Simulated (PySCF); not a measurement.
Here is a job for PySCF.
```python
from pyscf import gto, scf, dft

mol = gto.Mole()
mol.atom = '''
    I    -1.014982    2.443079   -0.830700
    Ge   -0.000000   -0.000000   -0.000000
    I    -1.893175   -1.980620   -0.426521
    I     0.614775    0.124737    2.700996
    I     2.293382   -0.587195   -1.443775
'''
mol.basis = '3-21g'
mol.charge = -1
mol.spin = 1
mol.verbose = 5
mol.build()

mf = dft.UKS(mol)
mf.xc = 'm06l'
mf.kernel()
```

**Question.** What does this run give for the total energy, Mulliken (on the basis functions themselves) charges in atom order?

**Answer.** 
```json
{
  "total_energy": "-59252.412374 Ry",
  "Mulliken (on the basis functions themselves) charges in atom order": "I1 -0.31, Ge2 0.23, I3 -0.31, I4 -0.31, I5 -0.31"
}
```

These values belong to the state on which the SCF converged, which isn't shown to be the lowest.

**Question.** Roughly what does it cost on one core?

**Answer.** about 30 core-seconds (a rough figure).
